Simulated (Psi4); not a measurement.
C₃HCl₂F, singlet, at a GFN2-xTB geometry.

The Psi4 input:
```
memory 2 GB

molecule {
0 1
F    -2.94103472   -0.09637382    0.90442797
C    -2.19314411   -0.00910624   -0.20343429
C    -0.89474762    0.00307524   -0.17797747
C     0.40240022    0.01341349   -0.12692653
Cl    1.35037674   -1.42498642   -0.22089875
Cl    1.31915227    1.47055915   -0.01389218
H    -2.79973158    0.04833319   -1.09837613
}

set {
  basis def2-svp
  freeze_core true
}

energy('dlpno-mp2')
print_variables()
```

Q: What is the computed MP2 correlation energy (DLPNO-MP2/def2-SVP (Psi4 1.11))?

A: -0.8322 Eh

Q: What is the computed number of basis functions (DLPNO-MP2/def2-SVP)?

A: 97
